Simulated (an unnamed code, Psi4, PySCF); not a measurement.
Molecule: CH3Li, net charge 0, singlet state. SMILES: [Li][CH3]
Structure (B3LYP-D3(BJ)/def2-TZVP (unnamed code) minimum search):
```
C
H 1 1.0977
H 1 1.0977 2 106.12
H 1 1.0977 2 106.12 3 112.60
Li 1 1.9692 2 112.65 3 -123.70
```
Charge 0, spin multiplicity 1.

wB97X-D/6-31G* beside other levels, property by property. Conventions: valence correlation only; six Cartesian d functions in 6-31G* and its kin unless marked 5d; open shells spin-unrestricted; each state is the SCF solution reached for its charge and spin; dispersion terms only where a functional's name holds one; spin-orbit terms left out; atomisation electronic, to ground-state atoms; non-relativistic. CBS(X,Y): correlation extrapolated as X^-3; Hartree-Fock from the larger set. First-principles rows: single points at B3LYP-D3(BJ) geometries (unnamed code), with unscaled harmonic terms from B3LYP/6-31G* at its own minima, enthalpies of formation by atomisation with measured atoms. Levels can end on unlike triplets.

Coupled cluster (unnamed code) is a level with limits of its own, used here on species with T1 under 0.025 (0.045 for open shells) and stable references: CCSD(T)/CBS(def2-TZVPPD,def2-QZVPPD).

```
property                                                    wB97X-D/6-31G* (Psi4)  M06-2X/6-31G* (5d) (PySCF)  PBE/def2-TZVPD (unnamed code)  wB97M-V/def2-TZVPD (unnamed code)        to compare with
----------------------------------------------------------  ---------------------  --------------------------  -----------------------  ---------------------------  ---------------------
enthalpy of formation at 298 K (kcal/mol)                                    29.9                        27.2                     25.7                         23.8   26.4 coupled cluster
atomisation energy (kcal/mol)                                               352.3                       354.9                    356.4                        358.4  355.7 coupled cluster
vertical triplet-singlet gap, E(triplet) - E(singlet) (eV)                   2.88                        3.00                     2.84                         3.19   2.96 coupled cluster
```

As the rows show:
- enthalpy of formation at 298 K: wB97X-D/6-31G* lies 3.5 kcal/mol above coupled cluster.
- atomisation energy: wB97X-D/6-31G* lies 3.4 kcal/mol below coupled cluster.
- vertical triplet-singlet gap, E(triplet) - E(singlet): wB97X-D/6-31G* lies 0.08 eV below coupled cluster.

The properties are those with a value to compare with, at most eight drawn at random. No case is left out for the size of its miss. Left out are saddle points of the reference geometry, anions that the best level run finds unbound, excited spin states, species near biochemistry, cases with under five habitual levels, runs that failed or whose electronic state is in doubt, and table entries that another table contradicts.
